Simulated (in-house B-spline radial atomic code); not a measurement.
Inner levels of mendelevium as electrons are removed. A shift is the extra binding of the orbital against the neutral atom ([Rn] 5f5/2(6) 5f7/2(7) 7s2). The density at the nucleus is averaged over the nuclear charge. Computed with a B-spline radial code for spherical atoms: Dirac-Hartree-Fock, jj configuration that fills j = l - 1/2 first, finite nuclei.

A number in brackets counts the electrons of a j subshell.

```csv
ion,configuration,shift of 3d5/2 (eV),shift of 3p3/2 (eV),shift of 4d3/2 (eV),radius of 3d5/2 (bohr),radius of 3p3/2 (bohr),radius of 4d3/2 (bohr),Σ<r²> (bohr²),change of density at nucleus (bohr⁻³)
Md48+,[Kr] 4d10 4f5/2(6) 4f7/2(1),2080.26,2074.31,1910.8,0.12435,0.13836,0.28362,2.5965,-26736.1
Md49+,[Kr] 4d10 4f5/2(6),2176.3,2170.41,1991.52,0.12423,0.13827,0.28203,2.4876,-25418.9
Md50+,[Kr] 4d10 4f5/2(5),2277.31,2270.13,2069.43,0.12415,0.13817,0.28055,2.3838,-23993.3
Md51+,[Kr] 4d10 4f5/2(4),2379.67,2371.13,2148.18,0.12405,0.13808,0.27908,2.2831,-22529
Md52+,[Kr] 4d10 4f5/2(3),2483.39,2473.41,2227.77,0.12396,0.13798,0.27762,2.1851,-21026.1
Md53+,[Kr] 4d10 4f5/2(2),2588.45,2576.96,2308.2,0.12386,0.13787,0.27617,2.0899,-19484.5
Md54+,[Kr] 4d10 4f5/2(1),2694.86,2681.77,2389.46,0.12376,0.13776,0.27473,1.9973,-17903.8
Md55+,[Kr] 4d10,2802.59,2787.84,2471.55,0.12365,0.13765,0.2733,1.9072,-16284.5
Md56+,[Kr] 4d3/2(4) 4d5/2(5),2902.95,2887.32,2554.27,0.12367,0.13751,0.27198,1.8035,-14243.3
Md57+,[Kr] 4d3/2(4) 4d5/2(4),3004.2,2987.64,2637.61,0.12353,0.13736,0.27068,1.7017,-12168.2
Md58+,[Kr] 4d3/2(4) 4d5/2(3),3106.34,3088.8,2721.58,0.1234,0.13721,0.26938,1.6018,-10058.9
Md59+,[Kr] 4d3/2(4) 4d5/2(2),3209.35,3190.81,2806.18,0.12326,0.13706,0.2681,1.5038,-7915.5
Md60+,[Kr] 4d3/2(4) 4d5/2(1),3313.25,3293.66,2891.4,0.12312,0.13691,0.26683,1.4075,-5738
Md61+,[Kr] 4d3/2(4),3418.02,3397.34,2977.25,0.12298,0.13675,0.26557,1.3131,-3526.2
```

Time and hardware: 15 timed runs behind this took 0.37 to 2.8 s of wall time each (median 0.57 s), on one thread (processor not recorded).
